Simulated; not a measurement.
The numbers below are computed, except where a source is named.
Sr III, 36 electrons, occupied as [Kr].

Code: a radial shooting solver on a logarithmic mesh with Libxc functionals. Model: Dirac Kohn-Sham, RPBE, spin-unpolarised, spherical densities, finite nucleus; Fermi nuclear charge, rms radius 4.224 fm.

Energy parts (eV):
part                       energy
total                  -86516.040
kinetic                 89118.617
electron-nucleus      -208263.967
Hartree                 35487.647
exchange-correlation    -2858.336

Orbitals (lengths in bohr, moments of r in powers of bohr; <r^-3> diverges for s and p1/2; r(max) is where P^2 peaks):
orbital	occ.	eigenvalue (eV)	<r^-3>	r(max)
1s1/2	2	-15945.96	-	0.02553
2s1/2	2	-2171.036	-	0.1452
2p1/2	2	-1976.657	-	0.1137
2p3/2	4	-1908.259	1712	0.1172
3s1/2	2	-347.7718	-	0.4359
3p1/2	2	-277.2042	-	0.4249
3p3/2	4	-266.7188	265.4	0.4338
3d3/2	4	-143.0201	36.24	0.3752
3d5/2	6	-141.1896	34.85	0.3779
4s1/2	2	-54.6698	-	1.192
4p1/2	2	-37.2807	-	1.308
4p3/2	4	-36.1046	29.87	1.335
5s1/2	0	-13.7184	-	3.213
4d3/2	0	-13.3540	1.713	1.882
4d5/2	0	-13.2707	1.646	1.894

The highest occupied level is 4p3/2 at -36.105 eV. The electron density at the nucleus is 6.101e+04 e/bohr^3.

Timing: the run behind this took 0.13 s of wall time on one thread (processor not recorded).
